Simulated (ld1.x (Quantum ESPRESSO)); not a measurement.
**Building the ultrasoft potential for vanadium (LDA (PZ), scalar-relativistic).**

- Element: vanadium (V)
- Generator: ld1.x (Quantum ESPRESSO) 7.5
- Type: ultrasoft
- Functional: LDA (PZ)
- Relativity: scalar-relativistic
- Frozen core: [Ne] 3s2
- Valence charge: 11
- Reference configuration: 3p6 3d3 4s1 4p0 (charge +1)
- Partial waves: 4s (bound): rcut 2.05, rcutus 2.45 bohr; 4s channel at 0.05 Ry: rcut 2.05, rcutus 2.45 bohr; 3p (bound): rcut 1.40, rcutus 1.65 bohr; 4p (bound, empty): rcut 1.40, rcutus 1.65 bohr; 3d (bound): rcut 1.60, rcutus 2.10 bohr; 3d channel at 0.1 Ry: rcut 1.60, rcutus 2.10 bohr; 4f channel at 0.4 Ry: rcut 2.25, rcutus 2.50 bohr; 4f channel at 2.95 Ry: rcut 2.25, rcutus 2.50 bohr
- Local potential: all-electron potential smoothed inside 2.20 bohr (lloc = -2)
- Core correction: a·sin(br)/r model core inside 1.45 bohr
- Augmentation charge: PSQ, inside the norm-conserving radii

Results:

| Quantity | Value |
| --- | --- |
| Cutoffs needed | 30 Ry and 55 Ry (the cutoffs (Ry, on a coarse ladder) from which the occupation-weighted sum of valence levels, in a spherical-Bessel basis at the reference potential, stays within 10 and 1 mRy of its value at 400 Ry) |
| Ghost test | no extra level below or beside the all-electron valence levels (s, p, d, f tested) (spherical-Bessel basis up to 400 Ry, 20 bohr box) |
| Configuration tests | test run stopped at test 8 of 9 (negative rho), 1 before it not solved; not counted: 3p6 3d2 4s0 4p0 (solver errors, printed error -706 eV) |
| Lowest eigenvalue of the overlap operator | 0.13 (p channel) |
| Density cutoff estimated by the generator | 216 Ry |

Generation and tests took about 2.9 s on one core of a shared server CPU.
